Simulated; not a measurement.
Neutral oganesson, configuration [Rn] 5f14 6d10 7s1.75 7p6 6f0.25 (fractional occupations, a model configuration).

Method: scalar-relativistic Kohn-Sham, LDA (Slater exchange, Perdew-Wang correlation), spin-unpolarised, spherical densities, point nucleus; computed with a radial shooting solver on a logarithmic mesh with Libxc functionals.

Energy parts (Ry):
part                        energy
total                 -108929.9233
kinetic                158168.9461
electron-nucleus      -303304.0555
Hartree                 37674.1168
exchange-correlation    -1468.9307

Orbitals (lengths in bohr, moments of r in powers of bohr; r(90%) holds 90 % of the orbital's charge):
| orbital | occ. | eigenvalue (Ry) | r(90%) | <r^2> | <r^4> |
|---|---|---|---|---|---|
| 1s | 2 | -16602.31 | 0.0168 | 0.0001119 | 4.160e-08 |
| 2s | 2 | -3482.583 | 0.0584 | 0.001622 | 4.855e-06 |
| 2p | 6 | -2463.419 | 0.0640 | 0.001859 | 7.060e-06 |
| 3s | 2 | -945.2916 | 0.143 | 0.01077 | 0.0001776 |
| 3p | 6 | -676.4124 | 0.164 | 0.01391 | 0.0003038 |
| 3d | 10 | -539.3791 | 0.157 | 0.01203 | 0.0002507 |
| 4s | 2 | -278.5354 | 0.295 | 0.04816 | 0.003309 |
| 4p | 6 | -192.1473 | 0.344 | 0.06475 | 0.006041 |
| 4d | 10 | -140.1945 | 0.363 | 0.07009 | 0.007390 |
| 4f | 14 | -94.15135 | 0.353 | 0.06247 | 0.006486 |
| 5s | 2 | -77.40828 | 0.567 | 0.1820 | 0.04577 |
| 5p | 6 | -48.26901 | 0.675 | 0.2565 | 0.09197 |
| 5d | 10 | -28.91739 | 0.768 | 0.3243 | 0.1521 |
| 6s | 2 | -16.86137 | 1.11 | 0.7029 | 0.6813 |
| 5f | 14 | -11.54415 | 0.909 | 0.4309 | 0.2947 |
| 6p | 6 | -8.41279 | 1.41 | 1.115 | 1.753 |
| 6d | 10 | -2.83090 | 1.88 | 1.907 | 5.558 |
| 7s | 1.75 | -2.28491 | 2.51 | 3.469 | 17.43 |
| 7p | 6 | -0.67072 | 3.88 | 7.915 | 98.79 |
| 6f | 0.25 | -0.01344 | 51.2 | 1647 | 3269000 |

The highest occupied level is 6f at -0.183 eV. Summed over all electrons, <r^2> = 506.1 bohr^2, which gives a Langevin (diamagnetic) susceptibility term of -401 x 10^-6 cm^3/mol. The density falls to 0.001 e/bohr^3 at r = 4.70 bohr.

Cost: the run behind this needed 0.3 s on one thread (processor not recorded).
